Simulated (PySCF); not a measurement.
**NMR problem set**

Relativity neglected, averaged over atoms made equivalent by symmetry, fast rotation or ring inversion, single conformer, isolated molecule. Geometry: GFN2-xTB; couplings computed with B3LYP/pcJ-1 (spin–dipole term left out of most H,H and C,H couplings); PBE0/pcSseg-1 with gauge-including orbitals; PySCF.

Scale: TMS for 1H (31.72 ppm), 13C (186.93 ppm) (reference shieldings calculated alike). Multiplet labels drop J under 1 Hz and among equivalent protons, and merge close values. Unscaled 3J(H,H) run several per cent high. Splittings of carbon signals by F and P are missing where no couplings were computed. Where no couplings were computed, multiplicities follow the n + 1 count of equivalent neighbours, and m marks all less simple cases (inequivalent or close neighbours, rings, F or P nearby). Vicinal couplings that depend on rotamer populations or ring flexing (ring, CH–CH, X–H and H–F types) are those of the one conformer. Shifts are as computed. Against solution values, carbons near 30 ppm lie about +3 ppm off and those near 130 ppm about +5 ppm. Of 1211 compounds with measured shifts, 218 miss one by over three times the rms of a fit or turn the order of signals round; such compounds aren't used in these exercises.

Question: C$_{4}$H$_{6}$O$_{2}$. 1H NMR (600 MHz, computed): δ 4.47 (quint of d, J = 6.3, 3.9 Hz, 1H), 3.42 (dd, J = 16.8, 6.1 Hz, 1H), 2.82 (dd, J = 16.8, 3.9 Hz, 1H), 1.49 (d, J = 6.3 Hz, 3H). 13C{1H} NMR (computed): δ 170.5, 67.6, 47.8, 23.2. What is it?

Answer: beta-butyrolactone (SMILES C[C@H]1CC(=O)O1). The formula gives 2 degrees of unsaturation (1 ring in the answer). 4 carbon signals for 4 carbons: no two carbons are equivalent. Carbon types of the structure: 1 × C, 1 × CH, 1 × CH2, 1 × CH3, which accounts for all hydrogens. δC 170.5: ester carbonyl carbon; it is a carbonyl in resonance with an O or N lone pair, the region of acids, esters and amides. δC 67.6: sp3 CH bonded to O; pulled downfield by the heteroatom. δC 47.8: sp3 CH2 α to a carbonyl; the adjacent C=O deshields it moderately. δH 4.47: hydrogen on an sp3 CH bonded to O; its carbon carries O, which withdraws density. The protons at 2.82 and 3.42 share a coupling of 16.8 Hz (geminal). The protons at 1.49 and 4.47 share a coupling of 6.3 Hz (vicinal).

The data come from this structure; uniqueness wasn't tested.

Question: C$_{7}$H$_{13}$O$_{2}$P. 1H NMR (600 MHz, computed): δ 3.36 (m, 2H), 2.44 (m, 2H), 2.17 (m, 2H), 1.51 (m, 2H), 1.43 (m, 2H), 1.37 (m, 3H). 13C{1H} NMR (computed): δ 215.4 (C), 39.4 (CH2), 33.8 (CH2), 28.5 (CH2), 7.1 (CH3). Give a structure.

Answer: `CCP1(=O)CCC(=O)CC1`. 5 carbon signals for 7 carbons: some carbons are equivalent by symmetry or fast rotation. Carbon types of the structure: 1 × C, 5 × CH2, 1 × CH3, which accounts for all hydrogens. δC 215.4: ketone carbonyl carbon; the double bond to the heteroatom, with no lone-pair donor beside it, deshields it most. δC 39.4: sp3 CH2 α to a carbonyl; α to the electron-withdrawing carbonyl group. δC 7.1: methyl carbon; saturated and bonded to C and H only. δH 2.17, 1.51, 1.43: hydrogen on an sp3 CH2 bonded to P.

The shifts were computed for this structure.

Question: C$_{7}$H$_{13}$O$_{2}$P. 1H NMR (300 MHz, computed): δ 4.36 (m, 2H), 4.18 (m, 2H), 1.57 (m, 2H), 1.51 (m, 2H), 0.88 (m, 2H), 0.61 (m, 2H), 0.37 (m, 1H). 13C{1H} NMR (computed): δ 67.8 (CH2), 34.6 (CH2), 12.2 (CH), 1.6 (CH2). Identify the compound.

Answer: SMILES O=P1(C2CC2)CCOCC1. 4 carbon signals for 7 carbons: some carbons are equivalent by symmetry or fast rotation. Carbon types of the structure: 1 × CH, 6 × CH2, which accounts for all hydrogens. δC 67.8: sp3 CH2 bonded to O; pulled downfield by the heteroatom. δC 12.2, 1.6: three-membered-ring carbon; carbons of three-membered rings are unusually shielded. δH 4.36, 4.18: hydrogen on an sp3 CH2 bonded to O; its carbon carries O, which withdraws density. δH 0.88, 0.61, 0.37: hydrogen on a three-membered-ring carbon; cyclopropane-type protons are shielded by the ring.

This is the structure that produced the data.

Wall time of the runs: B3LYP/pcJ-1 indirect spin-spin coupling (12 atoms), 33 s; PBE0/pcSseg-1 NMR shielding (3 runs, 12 to 23 atoms), 16 s to 4.1 min each. They ran on one thread of Intel Xeon 6975P-C (where recorded). The times give a sense of scale, and aren't a controlled comparison. Some hosts were shared, so the times are rough.
